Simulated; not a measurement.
Reaction (ligand exchange at the Si–C bond): `C[Si](O)(Cl)Cl` + HCl → `O[Si](Cl)(Cl)Cl` + CH₄

Gas-phase electronic energies from the program, PBE0-D4/def2-TZVP geometries. CCSD(T)/CBS is the MP2 limit (def2-TZVPP, def2-QZVPP) plus CCSD(T) − MP2 in def2-TZVPP, frozen cores. This one scheme is used for every species. DFT in def2-TZVPP. B3LYP here is the variant with VWN-RPA as its local correlation; programs differ in this. HSE06 is defined as in plane-wave codes. Each species was taken in one conformer, which may not be the lowest.

Q: Is it downhill or uphill in electronic energy at CCSD(T)/CBS, and by how much? (An estimate is asked.)

A: The calculation gave: Downhill: ΔE = -19.3 kcal/mol.

Q: What do these levels give: r2SCANh-D4, PBE-QIDH, PBE, BLYP, r2SCAN, B3LYP, HSE06, CAM-B3LYP, LC-ωPBE, HF/def2-TZVPP, SCS-MP2/def2-TZVPP, MP2/CBS(def2)? (An estimate is asked.)

A: the program gave: r2SCANh-D4 -20.1, PBE-QIDH -19.7, PBE -19.1, BLYP -19.6, r2SCAN -20.2, B3LYP -19.6, HSE06 -19.3, CAM-B3LYP -19.3, LC-ωPBE -18.8, HF/def2-TZVPP -20.4, SCS-MP2/def2-TZVPP -19.7, MP2/CBS(def2) -20.6 kcal/mol.

Q: What do rigid-rotor, harmonic-oscillator terms from PBE0-D4/def2-TZVP frequencies (298.15 K, 1 bar) make of the CCSD(T)/CBS value? (Estimate.)

A: Computed: ΔZPE = +1.6 kcal/mol, ΔH = -17.8 kcal/mol, ΔS = -5 J/(mol·K), ΔG = -17.4 kcal/mol.

Largest T1 diagnostic among the species: 0.010.

Leaving LDA and LC-ωPBE aside and taking each functional with its dispersion term where it has one, the values, not all of them listed here, spread over 1.6 kcal/mol, from B97M-V to PBE-D4. LDA lies +1.1 kcal/mol from PBE without D4.

Wall-clock times of runs on species here (2 to 9 atoms): PBE-D4/def2-TZVPP single point (4 runs), 0.25 to 3.8 s each on 2 to 4 threads; CCSD(T)/def2-QZVPP single point (2 runs), 0.95 to 4.8 s each on 2 threads; PBE0-D4/def2-TZVP relaxation (4 runs), 0.65 to 41 s each on 2 to 4 threads; CCSD(T)/def2-TZVPP single point (4 runs), 0.25 s to 2.5 min each on 2 to 4 threads. The processor was Arm Neoverse V1 (where recorded). Some hosts were shared, so the times are rough. The program was a development build.
